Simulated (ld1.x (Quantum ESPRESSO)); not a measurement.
**Pseudopotential generation for La: TM, Wu–Cohen, scalar-relativistic.**

lanthanum (La), norm-conserving Troullier–Martins (Kleinman–Bylander form), made with ld1.x (Quantum ESPRESSO) 7.5 (Wu–Cohen, scalar-relativistic). Core [Kr] 4d10, reference 4f0 5s2 5p6 5d1 6s0.5 6p0 (charge +1.5). Waves: 5s (bound): rc 1.55 bohr; 5p (bound): rc 2.20 bohr; 5d (bound): rc 3.70 bohr; 4f (bound, empty): rc 1.60 bohr. Local part: all-electron potential smoothed inside 1.25 bohr (lloc = -1). Core correction: none.

Occupied shells without a wave of their own: 6s. They enter only through the test configuration that unscreens the potential.

Problem. Is a potential produced?

Solution. No. ld1.x (Quantum ESPRESSO) 7.5 stopped with "run_pseudo: Errors in PS-KS equation": the pseudo-atom solver did not find the valence states with the expected number of nodes, which is the usual sign of a ghost state. Before that it printed "Warning: n=2, l=0 expected 1 nodes, found 2".

The run behind this lasted 0.52 s of wall time on one thread (processor not recorded).
